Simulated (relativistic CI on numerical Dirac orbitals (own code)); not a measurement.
# Fl76+: sensitivity of the levels to the model

Base calculation: Dirac-Coulomb-Breit CI, separate exchange-only KLI orbitals for each configuration, model QED (radiative potential, 1s self-energy scaled to tabulated hydrogen-like ionisation energies up to Z = 110 and extrapolated), unscaled Slater integrals.

Configuration list (outside the closed core [Ar] 3d10): 4s2.4p6.4d2, 4s2.4p6.4d.4f, 4s2.4p5.4d3, 4s2.4p5.4d2.4f, 4s.4p6.4d3, 4s.4p6.4d2.4f, 4s2.4p6.4f.5s, 4s2.4p6.4d.5s, 4s2.4p6.4d.5p, 4s2.4p5.4d2.5s, 4s2.4p6.4d.5d, 4s2.4p6.4d.5f, 4s2.4p6.5s.5p, 4s2.4p6.4d.5g, 4s2.4p6.4d.6s, 4s2.4p6.4d.7s, 4s2.4p6.4f2, 4s2.4p5.4f3, 4s.4p6.4f3, 4p6.4d4, 4p5.4d5, 4p5.4d4.4f, 4s2.4p6.4f.5p, 4s2.4p5.4f2.5p, 4s.4p6.4f2.5p, 4s2.4p6.5s2, 4s2.4p5.4f.5s2, 4s.4p6.4f.5s2, 4s2.4p6.5p2, 4s2.4p5.4f.5p2, 4s.4p6.4f.5p2, 4s.4p6.4d.5s2, 4s.4p5.4d.4f.5s2, 4p6.4d.4f.5s2, 4p6.4d2.5s2, 4p5.4d3.5s2, 4p5.4d2.4f.5s2. Double excitations out of closed p, d and f shells are left out; levels of such configurations are missing from the list, as are those of other unlisted configurations, and high levels can miss mixing partners. These lack a partner that the ground configuration has and come out too high: 4s2.4p5.4d2.5s.

The lowest level and the first level of each name with at least 55 % of one term (blank where a level has no safe partner in the second run):

| Level | Base (eV) | Shift (eV) |
| --- | --- | --- |
| 4s2.4p6.4d2 3F_2 | 0.000 | 0.000 |
| 4s2.4p6.4d2 3P_0 | 17.450 | 0.000 |
| 4s2.4p6.4d2 3F_3 | 174.100 | +0.001 |
| 4s2.4p6.4d2 1G_4 | 184.497 | +0.001 |
| 4s2.4p6.4d2 3P_1 | 184.604 | 0.000 |
| 4s2.4p6.4d2 3F_4 | 354.037 | +0.001 |
| 4s2.4p6.4d2 1S_0 | 377.764 | -0.002 |
| 4s2.4p6.4d.4f 3H°_4 | 540.635 | +2.140 |
| 4s2.4p6.4d.4f 3H°_5 | 612.500 | +2.062 |
| 4s2.4p5.4d3 3I°_7 | 674.559 | +0.217 |

At this charge energies of transitions that change n are usually good to better than 1 %, and those within a shell (Δn = 0) to a few per cent.

One thing was changed in a second run, which moved the levels as shown. Which?
A. configuration mixing switched off
B. QED terms removed
C. Breit term removed
D. P86 correlation estimate

D. P86 correlation estimate. A correlation estimate moves all levels of a configuration together before mixing; mixed levels move by a weighted share.

LS names give the leading component of a level, which can be under half, so a name can repeat, a term be missing and a line seem to break the LS rules.

Of two timed runs behind this, the shorter needed 6.7 s of wall time and the longer 6.8 s, on one thread of Arm Neoverse V2. The hosts were shared with other jobs.
